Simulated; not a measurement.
Mean bond length (Å) of eight boron compounds: PBE-D3(BJ) beside PBE0-D3(BJ), computed with an electronic-structure code for isolated molecules in the bases named; differences from unrounded values. The eight are the first of their class met in an unordered collection, after screening for sound electronic states; none was chosen by its value. Each level has its own optimised geometry.

| molecule | basis | PBE0-D3(BJ) | PBE-D3(BJ) | difference |
|---|---|---|---|---|
| C3H7BO2, SMILES COB(C)C=O | def2-SVP | 1.240 | ? | ? |
| 2-methyl-1,3,2-dioxaborolane (C3H7BO2), SMILES O1CCOB1C | def2-SVP | 1.260 | 1.271 | 0.010 |
| C₃H₄BFO, SMILES OB1C=C[C@H]1F | def2-SVP | 1.300 | ? | ? |
| C3H7BN2, SMILES C=C1CNB1N | def2-SVP | 1.244 | 1.253 | 0.009 |
| B(OH)(OMe)2 (C₂H₇BO₃), SMILES COB(O)OC | def2-SVP | 1.205 | 1.216 | 0.011 |
| C5H7BO, SMILES C#CB1OC[C@@H]1C | def2-SVP | 1.278 | ? | ? |
| C₃H₆BFO₂, SMILES C1B([C@](F)(C)O1)O | def2-SVP | 1.288 | 1.300 | 0.011 |
| C3H8BFO, SMILES COB(C)CF | def2-SVP | 1.240 | 1.250 | 0.010 |

### Question
Some entries are withheld; supply them. (An estimate is asked for; the answer gives what the named calculation found.)

### Answer

- C3H7BO2, SMILES COB(C)C=O, PBE-D3(BJ): 1.249
- C3H7BO2, SMILES COB(C)C=O, difference: 0.010
- C5H7BO, SMILES C#CB1OC[C@@H]1C, PBE-D3(BJ): 1.287
- C5H7BO, SMILES C#CB1OC[C@@H]1C, difference: 0.009
- C₃H₄BFO, SMILES OB1C=C[C@H]1F, PBE-D3(BJ): 1.311
- C₃H₄BFO, SMILES OB1C=C[C@H]1F, difference: 0.010

PBE-D3(BJ) lies below PBE0-D3(BJ) in 0 and above it in 8 of the eight; the mean signed difference is 0.010 and the largest 0.011 Å.
